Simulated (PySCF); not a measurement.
Compound: C6H10FPS.
SMILES with atom numbers: `[CH3:1][C:2]1=[C:3]([F:4])[CH2:5][P@:6]([CH3:7])(=[S:8])[CH2:9]1`

Cartesian coordinates in Å at the GFN2-xTB level; atoms count from 1:
```
atom  x, y, z in Å
C1     2.4873   -0.3558   -0.5291
C2     1.1677    0.0649    0.0248
C3     0.5973    1.2523   -0.1438
F4     1.1624    2.2423   -0.8684
C5    -0.7260    1.5471    0.4827
P6    -1.3339   -0.1530    0.9114
C7    -2.1015   -0.7418   -0.6473
S8    -2.4032   -0.3698    2.5082
C9     0.3728   -0.8829    0.8777
H10    2.9406    0.4571   -1.0904
H11    2.3656   -1.2160   -1.1872
H12    3.1574   -0.6457    0.2796
H13   -0.6219    2.1421    1.3958
H14   -1.3995    2.0786   -0.1939
H15   -1.4435   -0.5752   -1.4973
H16   -2.3187   -1.8043   -0.5415
H17   -3.0403   -0.2062   -0.7864
H18    0.3677   -1.9025    0.4846
H19    0.7600   -0.9219    1.9012
```

Probes without a nucleus sit at each ring's centroid and 1 Å off its mean plane on both sides; NICS is minus the shielding there, NICSzz its component along the normal. Level: GIAO PBE0/pcSseg-1 (PySCF, non-relativistic, gas phase) on the GFN2-xTB geometry, one conformer.

Ring bond lengths (Å), with Mayer bond orders in brackets: C2–C3 1.328 (1.74), C3–C5 1.493 (1.05), C5–P6 1.856 (0.86), P6–C9 1.857 (0.87), C9–C2 1.503 (0.99).

Problem. Give the NICS values of each ring in ppm.

Solution. 
```
          ring                                                     type  NICS(0)  NICS(1), two faces  NICS(1)zz, two faces  rms pucker (Å)  centre to ring atoms, mean (Å)
C2–C3–C5–P6–C9  5-membered ring with P; formal bonds 1 double, 4 single     -5.6         -4.9 / -2.2            -2.6 / 1.0            0.13                            1.35
```

Problem. What can be read from them?

Solution. 
- C2–C3–C5–P6–C9: mean NICS(1)zz -0.8 ppm, near zero. C5, P6, C9 have four or more neighbours, and the NICS criterion for π rings isn't applied. The two faces differ by 3.6 ppm, so no symmetry operation interchanges them.

Problem. What is the mean of the two in-plane components of NICS at the first NICS(1) probe listed for ring C2–C3–C5–P6–C9, 1 Å off the ring?

Solution. The isotropic value is a third of the trace: (3 × -4.9 − (-2.6))/2 = -6.1 ppm.

The PBE0/pcSseg-1 NMR shielding run behind this (19 atoms in its input) took 36 s of wall time on one thread (processor not recorded).
